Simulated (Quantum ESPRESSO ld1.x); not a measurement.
Results of a calculation; reference values are marked as such.
Ionisation ladder of uranium, from U88+ to U91+. Each ion is in the ground configuration listed by NIST, and IE = E(next ion) - E(this ion), with E = 0 for the bare nucleus. Level of theory: scalar-relativistic Kohn-Sham, LDA (Slater exchange, Perdew-Zunger correlation), spin-polarised, spherical densities, point nucleus; open shells are filled with parallel spins first (ld1.x of Quantum ESPRESSO 7.5).

[
 {"species": "U88+", "configuration": "[He] 2s2", "IE, Delta-SCF (eV)": "32490", "-e(HOMO) (eV)": "32323", "HOMO": "2s", "IE, NIST (eV)": "32400", "kind": "theory", "error (eV)": "+89.7"},
 {"species": "U89+", "configuration": "[He] 2s1", "IE, Delta-SCF (eV)": "32942", "-e(HOMO) (eV)": "32771", "HOMO": "2s up", "IE, NIST (eV)": "32837", "kind": "theory", "error (eV)": "+105.1"},
 {"species": "U90+", "configuration": "[He]", "IE, Delta-SCF (eV)": "130230", "-e(HOMO) (eV)": "129547", "HOMO": "1s", "IE, NIST (eV)": "129570", "kind": "theory", "error (eV)": "+659.7"},
 {"species": "U91+", "configuration": "1s1", "IE, Delta-SCF (eV)": "132155", "-e(HOMO) (eV)": "131468", "HOMO": "1s up", "IE, NIST (eV)": "131816.2", "kind": "theory", "error (eV)": "+339.3"}
]

Reference values: NIST Atomic Spectra Database (exp. = measured, semi-emp. = semi-empirical, theory = theoretical value adopted there). The ionisation energy per charge of the ion left behind rises most, in proportion, at U90+ ([He]), from 366.02 to 1431.1 eV. Nuclear size, the Breit interaction and QED, all absent here, shift the 1s and 2s values of heavy ions.

Beside tabulated values, note that scalar-relativistic runs lack spin-orbit coupling.

Time and hardware: 4 timed runs behind this needed 0.55 to 0.59 s of wall time each, on one thread (processor not recorded).
